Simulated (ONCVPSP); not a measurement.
# Am (Z = 95): excitation energies, all-electron against ONCV

ONCVPSP 4.0.1 input, shortened (lines: element, Z, core and valence counts, functional; n l f; lmax; l rc ep ncon nbas qcut; lloc lpopt rc5 dvloc0; l nproj debl; icmod fcfact rcfact), PBE, scalar-relativistic:

```
  Am 95.00   13    4        4      upf
    1    0    2.00
    2    0    2.00
    2    1    6.00
    3    0    2.00
    3    1    6.00
    3    2   10.00
    4    0    2.00
    4    1    6.00
    4    2   10.00
    4    3   14.00
    5    0    2.00
    5    1    6.00
    5    2   10.00
    5    3    7.00
    6    0    2.00
    6    1    6.00
    7    0    2.00
    3
    0    2.50    0.00    3    6    5.70
    1    1.65    0.00    3    7    4.80
    2    2.05    0.32    5    9    4.40
    3    1.25    0.00    5    8    7.70
    4    5    1.00    2.00
    0    2    3.10
    1    2    2.60
    2    3    0.80
    3    1    4.00
    0    0.00    0.00
```

In the d channel the program set the typed energies aside and used 0.050, 0.850, 1.650 Ha.

Energies are relative to the spin-unpolarised reference configuration 5f7 6s2 6p6 7s2; without spin polarisation the order of configurations can differ from experiment. Not all tests gave a result: 1 of 4 tests not solved or not reliable.

| valence configuration | charge | ΔE all-electron (eV) | error AE − PS (meV) |
| --- | --- | --- | --- |
| 5f7 6s2 6p6 7s1 | +1 | 6.393 | -4.2 |
| 5f7 6s2 6p6 7s0 | +2 | 18.268 | -9.6 |
| 5f7 6s2 6p6 6d1 7s0 | +1 | 8.773 | -15 |

Levels in the configuration 5f7 6s2 6p6 6d1 7s0:

```csv
level,all-electron (eV),pseudo (eV)
5f,-7.788,-7.823
6s,-56.073,-56.105
6p,-28.185,-28.165
6d,-6.076,-6.063
```

Note: ghosts flagged at negative energy: s at -299.8 eV, p at -68.4 eV, d at -90.6 eV; GHOST(+) flagged for d at 119.0 eV. A true bound ghost makes a file unfit for plane-wave use.

Cost: the ONCVPSP run behind this took 7.4 s (wall time) on one thread (processor not recorded).
